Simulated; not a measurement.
Reactions of CH7ClOSi2 (`C[Si](O)([SiH3])Cl`).

Program: an electronic-structure code. Geometries: PBE0-D4/def2-TZVP. ΔE: electronic, gas phase. CBS: MP2 limit from def2 TZ/QZ plus the TZ coupled-cluster correction, frozen cores. This one scheme is used for every species, atoms too. Functionals use def2-TZVPP. No spin–orbit coupling; open shells (•) take unrestricted orbitals. Spin–orbit coupling would lower the free atoms: a little for C, Cl, O, Si. Each species was taken in one conformer, which may not be the lowest.

```csv
reaction,CCSD(T)/CBS(def2) (kJ/mol)
`C[Si](O)([SiH3])Cl` + H₂S → `C[Si](O)([SiH3])S` + HCl,40
`C[Si](O)([SiH3])Cl` + H₂S → `C[Si](O)(S)Cl` + SiH₄,-77
`C[Si](O)([SiH3])Cl` → `C[Si]Cl` + `O[SiH3]`,208
`C[Si](O)([SiH3])Cl` → `C[Si]O` + `[SiH3]Cl`,201
`C[Si](O)([SiH3])Cl` + `[SiH3]SS` → `[SiH3]SS[SiH3]` + `C[SiH](O)Cl`,?
`C[Si](O)([SiH3])Cl` → `C[Si](O)Cl`• + `[SiH3]`•,334
`C[Si](O)([SiH3])Cl` → C• + Cl• + 7 H• + O• + 2 Si•,4186
`C[Si](O)([SiH3])Cl` → `O[SiH]([SiH3])CCl`,?
`C[Si](O)([SiH3])Cl` + NH₃ → `C[Si](N)(O)[SiH3]` + HCl,?
`C[Si](O)([SiH3])Cl` + H₂ → `C[SiH](O)Cl` + SiH₄,-25
```

Fill in the missing values. (Estimate.)

Computed: `C[Si](O)([SiH3])Cl` + `[SiH3]SS` → `[SiH3]SS[SiH3]` + `C[SiH](O)Cl`: -66.8 kJ/mol; `C[Si](O)([SiH3])Cl` → `O[SiH]([SiH3])CCl`: +187.9 kJ/mol; `C[Si](O)([SiH3])Cl` + NH₃ → `C[Si](N)(O)[SiH3]` + HCl: +51.8 kJ/mol.

Largest T1 diagnostic: 0.015, for `[SiH3]`•.

Wall times of runs on species here (2 to 14 atoms): PBE0-D4/def2-TZVPP single point (19 runs), 0.05 to 7 s each on 2 to 4 threads, plus one NVIDIA H100 GPU for one of the runs; PBE0-D4/def2-TZVP vibrational analysis (14 runs), 0.15 s to 3.6 min each on 2 to 4 threads. They ran on various AMD EPYC, Arm Neoverse and Intel Xeon processors (where recorded). Some hosts and some GPUs were shared with other jobs. The program was a development build.
